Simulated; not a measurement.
Reaction (substitution at a C–Sn bond): `[CH3][SnH2][CH]=O` + NH₃ → CH₃NH₂ + `O=[CH][SnH3]`

Isolated molecules relaxed with PBE0-D4/def2-TZVP; ΔE leaves out vibrations. CBS: MP2 limit from def2 TZ/QZ plus the TZ coupled-cluster correction, frozen cores. This one scheme is used for every species. def2 core potentials past Kr. For Sn outer-core shells are correlated without core-valence functions, which leaves a few kJ/mol of doubt a bond. Each species was taken in one conformer, which may not be the lowest.

`[CH3][SnH2][CH]=O`:

```xyz
10

C     1.527    0.102    0.545
Sn   -0.429    0.753   -0.003
C    -1.491   -1.045   -0.728
O    -0.991   -2.131   -0.627
H     1.988    0.812    1.231
H     1.448   -0.872    1.029
H     2.148    0.006   -0.344
H    -1.291    1.391    1.332
H    -0.405    1.932   -1.245
H    -2.503   -0.947   -1.190
```

NH₃:

```xyz
4

N     0.210   -0.150   -0.113
H    -0.627   -0.707    0.003
H     0.455    0.213    0.800
H    -0.039    0.644   -0.691
```

CH₃NH₂:

Z-matrix (Å, degrees):
```
C
N 1 1.453
H 1 1.092 2 109.4
H 1 1.100 2 115.4 3 -121.6
H 1 1.092 2 109.4 3 116.8
H 2 1.012 1 110.6 3 62.6
H 2 1.012 1 110.6 3 -179.3
```

`O=[CH][SnH3]`:

Cartesian coordinates in Å:
```
O 1.301 1.725 -0.493
C 1.061 0.781 0.202
Sn -0.699 -0.513 -0.135
H 1.739 0.531 1.054
H -1.677 -0.500 1.266
H -1.555 0.089 -1.477
H -0.170 -2.112 -0.418
```

| species | CCSD(T)/def2-TZVPP energy (Eh) |
| --- | --- |
| `[CH3][SnH2][CH]=O` | -368.41835 |
| NH₃ | -56.47595 |
| CH₃NH₂ | -95.69970 |
| `O=[CH][SnH3]` | -329.16664 |

Question: Work out ΔE.

Answer: ΔE = (-95.69970) + (-329.16664) − (-368.41835) − (-56.47595) = 0.02796 Eh = +0.76 eV. CCSD(T)/CBS gives +0.82 eV.

Largest T1 diagnostic among the species: 0.016.

In def2-TZVPP, CCSD(T) changes the Hartree–Fock value by +0.18 eV (the triples alone add +0.02 eV) and MP2 changes it by +0.26 eV. The D4 term adds +0.04 eV with B3LYP and +0.03 eV with PBE0; it sums over pairs of atoms, weighted by their polarisabilities, and B3LYP, whose exchange is more repulsive, gets the larger term.

B3LYP here is the variant with VWN-RPA as its local correlation; programs differ in this.

Wall times of runs on species here (4 to 10 atoms): PBE0-D4/def2-TZVPP single point (4 runs), 0.46 to 2.5 s each on 2 to 4 threads; PBE0-D4/def2-TZVP vibrational analysis (3 runs), 7.5 to 78 s each on 2 threads; CCSD(T)/def2-TZVPP single point (4 runs), 1.6 s to 2.4 min each on 2 to 4 threads; PBE0-D4/def2-TZVP relaxation (4 runs), 2.4 s to 2.4 min each on 2 to 4 threads. They ran on various AMD EPYC and Arm Neoverse processors (where recorded). Some hosts were shared, and the program was a development build.
